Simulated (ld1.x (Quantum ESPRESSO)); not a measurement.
## PBE ultrasoft dataset for Hf, scalar-relativistic all-electron reference.

```json
{"Element": "hafnium", "Generator": "ld1.x (Quantum ESPRESSO) 7.5", "Type": "ultrasoft", "Functional": "PBE", "Relativity": "scalar-relativistic", "Frozen core": "[Xe] 4f14", "Valence charge": "4", "Reference configuration": "5d2 6s1.5 6p0 (charge +0.5)", "Partial waves": "6s (bound): rc 1.45 bohr; 6s channel at 2.2 Ry: rc 1.45 bohr; 6p (bound, empty): rcut 2.90, rcutus 3.95 bohr; 6p channel at 0.45 Ry: rcut 2.90, rcutus 3.95 bohr; 5d (bound): rcut 2.25, rcutus 2.70 bohr; 5d channel at -0.1 Ry: rcut 2.25, rcutus 2.70 bohr", "Local potential": "all-electron potential smoothed inside 3.05 bohr (lloc = -1)", "Core correction": "Bessel-smoothed model core, default radius (core density twice the valence density)", "Augmentation charge": "built from norm-conserving waves at rcut, not smoothed further"}
```

All-electron outer shells of the reference configuration (PBE, scalar-relativistic, ld1.x):

| shell | level (eV) | outermost node (bohr) | outermost maximum (bohr) |
| --- | --- | --- | --- |
| 4f | -20.13 | – | 0.45 |
| 6s | -7.95 | 1.36 | 2.85 |
| 5d | -5.81 | 0.67 | 1.69 |
| 6p | -3.77 | 1.65 | 3.80 |

Q: Does the generator finish with these settings?

A: No. ld1.x (Quantum ESPRESSO) 7.5 stopped with "run_pseudo: Errors in PS-KS equation": the pseudo-atom solver did not find the valence states with the expected number of nodes, which is the usual sign of a ghost state. Before that it printed "Warning: n=1, l=0 expected 0 nodes, found 2".

Time and hardware: the calculation behind this lasted 1.6 s of wall time on one thread (processor not recorded).
